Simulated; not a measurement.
Basis sets compared for the cluster MgC4⁺ (the lowest doublet isomer of a short search). The state is a doublet with charge 1. Geometry PBE0-D4/def2-SVP. The program on 4 threads of Arm Neoverse V1 on a shared host; times are rough, and most runs start from earlier orbitals.

```xyz
5

Mg    0.634    2.519    1.657
C    -0.550   -2.188   -1.440
C     0.235    0.933    0.615
C    -0.019   -0.075   -0.049
C    -0.299   -1.190   -0.782
```

At PBE0-D4/def2-SVP, PBE0-D4/def2-TZVP the charge 1 doublet is spin-contaminated (final ⟨S²⟩ up to 0.84, 0.75 for a pure state). The structure comes from a short search, and lower isomers may exist.

```json
{"level": "PBE-D4/def2-SVP", "functions": "74", "energy (Eh)": "-351.4674", "HOMO (eV)": "-10.19", "LUMO (eV)": "-9.72", "wall time": "2.1 s"}
{"level": "PBE0-D4/def2-SVP", "functions": "74", "energy (Eh)": "-351.4839", "HOMO (eV)": "-11.13", "LUMO (eV)": "-8.97", "wall time": "1.1 s"}
```

Q: Estimate the rows for PBE-D4/def2-TZVP, PBE0-D4/def2-TZVP.

A: 
```json
{"level": "PBE-D4/def2-TZVP", "functions": "156", "energy (Eh)": "-351.7045", "HOMO (eV)": "-10.21", "LUMO (eV)": "-9.76", "wall time": "11 s"}
{"level": "PBE0-D4/def2-TZVP", "functions": "156", "energy (Eh)": "-351.7204", "HOMO (eV)": "-11.11", "LUMO (eV)": "-8.95", "wall time": "2.5 s"}
```
